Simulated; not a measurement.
Born–Oppenheimer molecular dynamics of CH9BN2 (13 atoms, charge 0, multiplicity 1). It starts at the highest image of a converged band. Of that band: The profile has 2 maxima (images 2, 4) with wells between them (image 3): this band takes more than one step, which may be the mechanism or a detour left from its start path. Neighbouring images differ by up to 2.3 eV, so the band resolves the path poorly. A vibrational analysis at the climbing image gives one clearly imaginary mode, 1592i cm⁻¹: a first-order saddle point.

Method: RKS B3LYP/6-31G* in the program.

```json
{
  "ensemble": "NVE (velocity Verlet)",
  "time step": "0.5 fs",
  "steps asked": "200",
  "starting velocities drawn for": "100 K",
  "seed": "3291"
}
```

First frame:

```xyz
13
Properties=species:S:1:pos:R:3
B -0.118 0.424 -0.077
H -0.142 -0.185 1.293
C 1.301 -0.009 -0.658
H 1.341 -1.079 -0.898
H 1.509 0.541 -1.588
H 2.127 0.192 0.036
N -1.323 0.118 -0.833
H -1.350 -0.799 -1.264
H -2.223 0.307 -0.405
N -0.117 1.874 0.598
H -0.988 2.395 0.562
H 0.680 2.473 0.403
H -0.082 0.856 1.408
```

(1) What does the run give?

(2) What happens to the structure?

(3) How do temperature and energy run in time?

Answers

(1) The run went to its last step.

```yaml
steps_done: 200
time_covered: 100 fs
mean_temperature_over_the_second_half: 1406 K
spread_of_the_potential_energy_over_the_second_half: 6.5 meV per atom
mean_potential_energy_of_the_second_half_above_the_start: -142.8 meV per atom
```

The conserved energy stayed within 0.11 meV per atom of its start (net change 0.093 meV per atom), so the integration is sound. The kinetic energy rose, since the run started high on the potential surface and went downhill. It ends in pieces (CH7BN2 + H2), so much of that is their flight and rotation, not heat. A run of 0.1 ps of so small a system gives no equilibrium averages. The orbitals stay closed-shell, which can raise the energy where a bond breaks towards radicals; this wasn't checked here.

(2) Between its relaxed ends the band would form B1–N10, H2–H13 and break B1–H2, N10–H13. These pairs go: B1–N10 1.60 → 1.44 Å, H2–H13 1.05 → 0.72 Å, B1–H2 1.50 → 11.30 Å, N10–H13 1.30 → 11.98 Å. In the last frame they stand as after the step (other bonds may differ from the relaxed reactants and products). It ends as CH7BN2 + H2. Pairs count as bonded within 1.25 times the sum of covalent radii (0.12 Å more for H–H). This is one draw of velocities; another would differ in detail.

(3) 
```json
{"time (fs)": "0", "T (K)": "100", "potential energy less start (eV)": "0.000", "conserved less start (meV/atom)": "0.00"}
{"time (fs)": "3", "T (K)": "56", "potential energy less start (eV)": "0.064", "conserved less start (meV/atom)": "0.08"}
{"time (fs)": "6", "T (K)": "34", "potential energy less start (eV)": "0.094", "conserved less start (meV/atom)": "0.07"}
{"time (fs)": "9", "T (K)": "56", "potential energy less start (eV)": "0.064", "conserved less start (meV/atom)": "0.03"}
{"time (fs)": "12", "T (K)": "85", "potential energy less start (eV)": "0.023", "conserved less start (meV/atom)": "0.10"}
{"time (fs)": "15", "T (K)": "219", "potential energy less start (eV)": "-0.169", "conserved less start (meV/atom)": "0.07"}
{"time (fs)": "18", "T (K)": "501", "potential energy less start (eV)": "-0.569", "conserved less start (meV/atom)": "0.07"}
{"time (fs)": "21", "T (K)": "921", "potential energy less start (eV)": "-1.167", "conserved less start (meV/atom)": "0.04"}
{"time (fs)": "24", "T (K)": "1275", "potential energy less start (eV)": "-1.671", "conserved less start (meV/atom)": "-0.04"}
{"time (fs)": "27", "T (K)": "1439", "potential energy less start (eV)": "-1.904", "conserved less start (meV/atom)": "0.01"}
{"time (fs)": "30", "T (K)": "1514", "potential energy less start (eV)": "-2.010", "conserved less start (meV/atom)": "0.07"}
{"time (fs)": "33", "T (K)": "1566", "potential energy less start (eV)": "-2.084", "conserved less start (meV/atom)": "0.00"}
{"time (fs)": "36", "T (K)": "1501", "potential energy less start (eV)": "-1.991", "conserved less start (meV/atom)": "0.05"}
{"time (fs)": "39", "T (K)": "1424", "potential energy less start (eV)": "-1.883", "conserved less start (meV/atom)": "0.04"}
{"time (fs)": "42", "T (K)": "1355", "potential energy less start (eV)": "-1.785", "conserved less start (meV/atom)": "0.00"}
{"time (fs)": "45", "T (K)": "1276", "potential energy less start (eV)": "-1.671", "conserved less start (meV/atom)": "0.08"}
{"time (fs)": "48", "T (K)": "1277", "potential energy less start (eV)": "-1.672", "conserved less start (meV/atom)": "0.06"}
{"time (fs)": "51", "T (K)": "1333", "potential energy less start (eV)": "-1.752", "conserved less start (meV/atom)": "0.03"}
{"time (fs)": "54", "T (K)": "1407", "potential energy less start (eV)": "-1.858", "conserved less start (meV/atom)": "0.05"}
{"time (fs)": "57", "T (K)": "1483", "potential energy less start (eV)": "-1.967", "conserved less start (meV/atom)": "-0.01"}
{"time (fs)": "60", "T (K)": "1470", "potential energy less start (eV)": "-1.948", "conserved less start (meV/atom)": "0.01"}
{"time (fs)": "63", "T (K)": "1410", "potential energy less start (eV)": "-1.861", "conserved less start (meV/atom)": "0.09"}
{"time (fs)": "66", "T (K)": "1418", "potential energy less start (eV)": "-1.874", "conserved less start (meV/atom)": "0.01"}
{"time (fs)": "69", "T (K)": "1390", "potential energy less start (eV)": "-1.834", "conserved less start (meV/atom)": "0.03"}
{"time (fs)": "72", "T (K)": "1371", "potential energy less start (eV)": "-1.807", "conserved less start (meV/atom)": "0.06"}
{"time (fs)": "75", "T (K)": "1403", "potential energy less start (eV)": "-1.852", "conserved less start (meV/atom)": "0.00"}
{"time (fs)": "78", "T (K)": "1398", "potential energy less start (eV)": "-1.844", "conserved less start (meV/atom)": "0.07"}
{"time (fs)": "81", "T (K)": "1429", "potential energy less start (eV)": "-1.889", "conserved less start (meV/atom)": "0.06"}
{"time (fs)": "84", "T (K)": "1496", "potential energy less start (eV)": "-1.985", "conserved less start (meV/atom)": "-0.01"}
{"time (fs)": "87", "T (K)": "1484", "potential energy less start (eV)": "-1.967", "conserved less start (meV/atom)": "0.04"}
{"time (fs)": "90", "T (K)": "1429", "potential energy less start (eV)": "-1.889", "conserved less start (meV/atom)": "0.04"}
{"time (fs)": "93", "T (K)": "1394", "potential energy less start (eV)": "-1.840", "conserved less start (meV/atom)": "0.02"}
{"time (fs)": "96", "T (K)": "1307", "potential energy less start (eV)": "-1.715", "conserved less start (meV/atom)": "0.08"}
{"time (fs)": "99", "T (K)": "1260", "potential energy less start (eV)": "-1.649", "conserved less start (meV/atom)": "0.04"}
```

Time of the run: 5.6 min on 1 thread of Intel(R) Xeon(R) 6975P-C (Granite Rapids) (shared host), peak memory 0.17 GiB.
